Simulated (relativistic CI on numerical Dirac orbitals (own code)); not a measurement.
One change at a time: Th XX

Base calculation: Dirac-Coulomb-Breit CI, KLI orbitals optimised for each configuration, a model potential for QED, unscaled Slater integrals.

Configurations in the expansion (outside the closed core [Kr] 4d10 4f14): 5s²5p⁶5d³, 5s²5p⁶5d²5f, 5s²5p⁵5d⁴, 5s²5p⁶5d²6s, 5s²5p⁶5d²5g, 5s5p⁶5d⁴, 5s²5p⁶5d²6p, 5s²5p⁶5d5f6s, 5s²5p⁶5d6s6p, 5s²5p⁶5d²6d, 5s²5p⁶5d5f², 5s²5p⁶5f³, 5s²5p⁶5f²6s, 5s²5p⁶5f²5g, 5s²5p⁶5f²6p, 5s²5p⁶5d6s², 5s²5p⁶5f6s², 5s²5p⁶5g6s², 5s²5p⁶6s²6p, 5s²5p⁶5d5g², 5s²5p⁶5f5g², 5s²5p⁶5g²6s, 5s²5p⁶5g³, 5s²5p⁶5g²6p, 5s²5p⁶5d5f6p, 5s²5p⁶5f6s6p, 5s²5p⁶5f5g6p, 5s²5p⁶5f6p², 5p⁶5d⁵, 5p⁵5d⁶. Double excitations out of closed p, d and f shells are left out; levels of such configurations are missing from the list, as are those of other unlisted configurations, and high levels can miss mixing partners. These lack a partner that the ground configuration has and come out too high: 5s²5p⁶5d²6d.

Variants: (1) non-relativistic limit; (2) one mean potential for all configurations. Shifts of the energy above 5s²5p⁶5d³ ⁴F3/2, in cm⁻¹, for the lowest level and the first level of each name with at least 55 % of one term (blank where a level changes its place among those of its configuration and J or its character, or is not in the variant):

```csv
Level,Base,Δ(1),Δ(2)
5s²5p⁶5d³ ⁴F3/2,0,0,0
5s²5p⁶5d³ ⁴F5/2,55811,-55811,-50
5s²5p⁶5d³ ⁴P1/2,74877,-54240,-51
5s²5p⁶5d³ ⁴F7/2,128515,,-101
5s²5p⁶5d³ ²P1/2,146690,-114642,-104
5s²5p⁶5d³ ²H11/2,154533,-118839,-113
5s²5p⁶5d³ ²F7/2,167719,-112355,-107
5s²5p⁶5d³ ²D3/2,193753,-159313,-113
5s²5p⁶5d²6s ⁴F3/2,853091,,-881
5s²5p⁵5d⁴ ⁴I°15/2,879765,-162606,-781
5s²5p⁶5d²6s ⁴P1/2,891120,,-889
```

At this charge energies of transitions that change n are usually good to better than 1 %, and those within a shell (Δn = 0) to a few per cent. Terms inside the open d or f shell come out 10 to 20 % too wide with unscaled integrals.

Ionisation energy from the two ground configurations alone: base 451.131 eV. The NIST ASD value (theoretical) is 451 eV.

LS names give the leading component of a level, which can be under half, so a name can repeat, a term be missing and a line seem to break the LS rules.

Time and hardware: 3 timed runs behind this took 1.1 to 2.8 s of wall time each, on one thread of Arm Neoverse V2. The hosts were shared, so the times are rough.
